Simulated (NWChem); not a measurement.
System: CHCl$_{2}$NOSi; SMILES Cl[Si]1(Cl)N=CO1

```xyz
7

Cl    -0.0188     1.1229     1.6755
Si    -0.0767    -0.0449     0.0000
Cl    -0.0188     1.1229    -1.6755
N     -1.1269    -1.4837     0.0000
C      0.0133    -2.1072     0.0000
O      1.1485    -1.3144     0.0000
H      0.1832    -3.2035     0.0000
```
Atoms are numbered in this order, from 1.

Program: NWChem. Pople sets run with spherical d functions. The geometry was optimised at PBE-D3(BJ)/def2-SVP. Level: B3LYP/6-31G* with SMD (1 M gas to 1 M solution), gas-phase geometry. Reactions with the solvent are ignored.

For solvent acetonitrile:

* **solvation free energy (kcal/mol)**: -5.1
* **cavity-dispersion-structure term (kcal/mol)**: -0.4

Task: What are these values for solvent water?

Result: The solvation free energy (kcal/mol) is -3.8 and the cavity-dispersion-structure term (kcal/mol) is 1.6.
